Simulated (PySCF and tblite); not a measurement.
Results of a calculation; reference values are marked as such.
C6H8ClNO, numbered as in [CH3:1][CH:2]([CH3:3])[c:4]1[o:5][cH:6][n:7][c:8]1[Cl:9].

Free energies: CAM-B3LYP-D3(BJ)/pcSseg-1 (IEF-PCM, tetrahydrofuran) on GFN2-xTB structures plus GFN2-xTB thermal terms, symmetry and mirror images included. Conformers within 2.5 kcal/mol (GFN2-xTB free energy) were kept, 2 at most. GIAO shieldings: CAM-B3LYP/pcSseg-1 (IEF-PCM, tetrahydrofuran). Shifts are against TMS (¹H), TMS (¹³C) at the same level. Run with PySCF (density fitting) and tblite.

(1) Predict the averaged NMR shifts at 298.15 K.

(2) How do the conformers differ?

Shifts are unscaled: against experiment ¹³C can be off by 15 ppm or more and ¹H by 0.8 ppm.

## Answers

(1) ¹H: 7.69 (H6, 1H), 3.24 (H2, 1H), 1.36 (H1/H3, 6H) ppm. ¹³C: 167.0 (C4), 158.3 (C6), 139.9 (C8), 30.6 (C2), 23.5 (C1/C3) ppm.

(2) Torsions listed: C1–C2–C4–O5.
| conformer | shape | weight % |
| --- | --- | --- |
| 1 | -61° | 93.2 |
| 2 | 119° | 6.8 |

```json
{"signal": "H1/H3", "1": "1.36", "2": "1.42", "average": "1.36"}
{"signal": "H2", "1": "3.25", "2": "3.16", "average": "3.24"}
{"signal": "H6", "1": "7.70", "2": "7.60", "average": "7.69"}
{"signal": "C1/C3", "1": "23.6", "2": "22.0", "average": "23.5"}
{"signal": "C2", "1": "30.5", "2": "31.8", "average": "30.6"}
{"signal": "C4", "1": "166.9", "2": "167.3", "average": "167.0"}
{"signal": "C6", "1": "158.4", "2": "156.9", "average": "158.3"}
{"signal": "C8", "1": "139.9", "2": "140.3", "average": "139.9"}
```

Run time: the calculation behind this (17 atoms in its input) took 92 s (wall time) on one thread of Arm Neoverse V1. The host was shared with other jobs.
